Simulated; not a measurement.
Reactions of CH5FGeOSi (`FC1O[SiH]1[GeH3]`).

Computed with an electronic-structure code on PBE0-D4/def2-TZVP structures; ΔE is electronic, products minus reactants. CCSD(T)/CBS adds triple-zeta CCSD(T) − MP2 to the extrapolated MP2 energy (def2 sets, frozen cores). This one scheme is used for every species, atoms too. No spin–orbit coupling; open shells (•) take unrestricted orbitals. Spin–orbit coupling would lower the free atoms: a little for C, F, O, Si; clearly for Ge. Bonds to Ge, Se are less sure, by a few kJ/mol each and by 10 to 20 or more in all where they break to atoms, as the def2 sets lack core-valence functions. Scalar relativity is left out up to krypton. One conformer a species, not always the lowest.

Q: Order these by ΔE at CCSD(T)/CBS, lowest first. (Estimate.)
A. `F[C@H]1O[Si@H]1[GeH3]` + H₂Se → `[GeH3][SeH]` + `FC1O[SiH2]1`
B. `F[C@H]1O[Si@H]1[GeH3]` + H₂ → `FC1O[SiH2]1` + GeH₄
C. `F[C@H]1O[Si@H]1[GeH3]` + `CS[SiH3]` → `[SiH3]S[CH2][GeH3]` + `FC1O[SiH2]1`
D. `F[C@H]1O[Si@H]1[GeH3]` → C• + F• + Ge• + 5 H• + O• + Si•
E. `F[C@H]1O[Si@H]1[GeH3]` → `FC1O[SiH2]1` + `[GeH2]`
F. `F[C@H]1O[Si@H]1[GeH3]` + SiH₄ → `F[C@H]1O[Si@H]1[SiH3]` + GeH₄
G. `F[C@H]1O[Si@H]1[GeH3]` + `O[Si](F)(Cl)Cl` → `F[Si](Cl)(Cl)[O][GeH3]` + `FC1O[SiH2]1`
H. `F[C@H]1O[Si@H]1[GeH3]` + H₂ → `[GeH3][SiH]1CO1` + H–F

A: H (-86.6 kJ/mol), A (-33.8 kJ/mol), G (-23.5 kJ/mol), B (+2.3 kJ/mol), F (+16.5 kJ/mol), C (+35.3 kJ/mol), E (+191.3 kJ/mol), D (+3295.9 kJ/mol).

Largest T1 diagnostic: 0.016, for `F[C@H]1O[Si@H]1[SiH3]`.

Wall-clock times of runs on species here (2 to 12 atoms): PBE0-D4/def2-TZVP relaxation (15 runs), 0.15 s to 4 min each on 2 to 4 threads, plus one NVIDIA H100 GPU for one of the runs; PBE0-D4/def2-TZVP vibrational analysis (13 runs), 0.15 s to 3.5 min each on 2 to 4 threads, plus one NVIDIA H100 GPU for one of the runs. They ran on various AMD EPYC, Arm Neoverse and Intel Xeon processors (where recorded). Some hosts and some GPUs were shared with other jobs. The program was a development build.
